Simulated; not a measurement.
`F[Si@@H]1O[C@H]1[SiH3]` + `O[CH2][AlH][Cl]` → `[SiH3]O[CH2][AlH][Cl]` + `F[SiH]1CO1`  (ligand exchange at the Si–C bond)

Program: an electronic-structure code. Geometries: PBE0-D4/def2-TZVP. ΔE: electronic, gas phase. CBS: MP2 limit from def2 TZ/QZ plus the TZ coupled-cluster correction, frozen cores. Functionals use def2-TZVPP. Each species was taken in one conformer, which may not be the lowest.

| level | ΔE (kJ/mol) |
| --- | --- |
| ωB97M-V | -96.5 |
| B2PLYP | -96.7 |
| MP2/CBS(def2) | -98.8 |
| CCSD/CBS(def2) | -97.3 |

Problem. What does CCSD(T)/CBS give? (Estimate.)

Solution. The program gave: -96.6 kJ/mol. The listed levels differ from it by 0.1, -0.1, -2.2, -0.7 kJ/mol.

Largest T1 diagnostic among the species: 0.014.

From PBE to PBE0 (25 % exact exchange), in def2-TZVPP and without D4, ΔE moves by −4.8 kJ/mol.

CCSD(T)/CBS has its own doubt, a few kJ/mol and more with outer-core shells, so smaller differences from it don't rank the levels.

Wall times of runs on species here: PBE0-D4/def2-TZVP vibrational analysis (3 runs), 62 to 95 s each. They ran on 2 to 4 threads of Arm Neoverse V2 or Intel Xeon at 2.6 GHz (where recorded). Some shared hosts; development build.
